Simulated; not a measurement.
The numbers below are computed, except where a source is named.
Species: U XVII. Configuration: [Xe] 4f14 5d8.

Code: a radial shooting solver on a logarithmic mesh with Libxc functionals. Model: Dirac Kohn-Sham, BLYP, spin-unpolarised, spherical densities, finite nucleus; open shells fill j = l - 1/2 first; Fermi nuclear charge, rms radius 5.8571 fm.

Energy parts (hartree):
| part | energy |
|---|---|
| total | -27990.0468 |
| kinetic | 34239.1446 |
| electron-nucleus | -71365.7411 |
| Hartree | 9605.4316 |
| exchange-correlation | -468.8819 |

Orbitals (lengths in bohr, moments of r in powers of bohr; r(max) is where P^2 peaks; r(90%) holds 90 % of the orbital's charge):
orbital  occ.  eigenvalue (hartree)       <r^4>    r(max)  <1/r>  r(90%)
1s1/2       2             -4261.177   1.963e-07  0.008131  122.4  0.0253
2s1/2       2             -804.7352  0.00002663   0.04857  30.96  0.0895
2p1/2       2             -777.2503  0.00001520   0.03464  30.95  0.0775
2p3/2       4             -636.5759  0.00002870   0.04357  22.79  0.0910
3s1/2       2             -211.1757   0.0009464    0.1371  11.27   0.217
3p1/2       2             -198.4875   0.0008011    0.1268  11.19   0.209
3p3/2       4             -166.0652    0.001273    0.1445  9.033   0.235
3d3/2       4             -145.6499   0.0008056    0.1112  8.936   0.210
3d5/2       6             -139.0674   0.0009199    0.1159  8.501   0.217
4s1/2       2             -61.67500     0.01914    0.3049  4.839   0.458
4p1/2       2             -55.91978     0.01944    0.3007  4.733   0.461
4p3/2       4             -47.43877     0.02956    0.3350  3.991   0.511
4d3/2       4             -38.18426     0.03091    0.3227  3.813   0.519
4d5/2       6             -36.61989     0.03469    0.3326  3.660   0.535
4f5/2       6             -24.46351     0.03628    0.2825  3.399   0.542
4f7/2       8             -24.05356     0.03833    0.2868  3.341   0.549
5s1/2       2             -21.56671      0.3209    0.6297  2.185   0.924
5p1/2       2             -19.28228      0.3743    0.6463  2.085   0.962
5p3/2       4             -17.14701      0.5460    0.7139  1.823    1.06
5d3/2       4             -13.68329      0.7874    0.7614  1.643    1.16
5d5/2       4             -13.33447      0.8671    0.7817  1.593    1.19

The highest occupied level is 5d5/2 at -362.85 eV. The density falls to 0.001 e/bohr^3 at r = 1.94 bohr.

The calculation behind this needed 0.14 s of wall time on one thread (processor not recorded).
